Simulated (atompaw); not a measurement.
Building the PAW (atompaw) potential for Dy (PBE, scalar-relativistic).

| Property | Result |
| --- | --- |
| Element | dysprosium |
| Generator | atompaw 4.2.0.5 |
| Type | PAW |
| Functional | PBE |
| Relativity | scalar-relativistic |
| Frozen core | [Kr] 4d10 5s2 |
| Valence charge | 18 |
| Reference configuration | 4f10 5p6 5d0.5 6s1.5 6p0 |
| Partial waves | 6s (bound): rc 3.00 bohr; 6s channel at 0.5 Ry: rc 3.00 bohr; 5p (bound): rc 1.95 bohr; 6p (bound, empty): rc 3.00 bohr; 5d (bound): rc 3.00 bohr; 5d channel at 0.35 Ry: rc 3.00 bohr; 4f (bound): rc 0.90 bohr; 4f channel at 1.3 Ry: rc 0.90 bohr |
| Local potential | bessel scheme, radius 2.05 bohr |
| Core correction | smooth core density matched at 2.60 bohr |
| Augmentation charge | sinc compensation charge, radius 2.95 bohr; PAW radius 3.00 bohr; waves and projectors: modrrkj vanderbiltortho |

All-electron outer shells of the reference configuration (PBE, scalar-relativistic, ld1.x):

```csv
shell,level (eV),outermost node (bohr),outermost maximum (bohr)
4d,-152.61,0.26,0.53
5s,-48.46,0.63,1.16
5p,-24.92,0.67,1.33
6s,-3.62,1.58,3.48
4f,-2.69,–,0.54
6p,-1.13,1.93,4.94
5d,-0.98,0.76,2.17
```

Problem. Is a potential produced?

Solution. No. atompaw 4.2.0.5 stopped with "atompaw: The overlap operator has at least one negative eigenvalue!": the overlap operator built from these waves and projectors is not positive definite.

Cost: the atompaw run behind this lasted 37 s of wall time on one thread (processor not recorded).
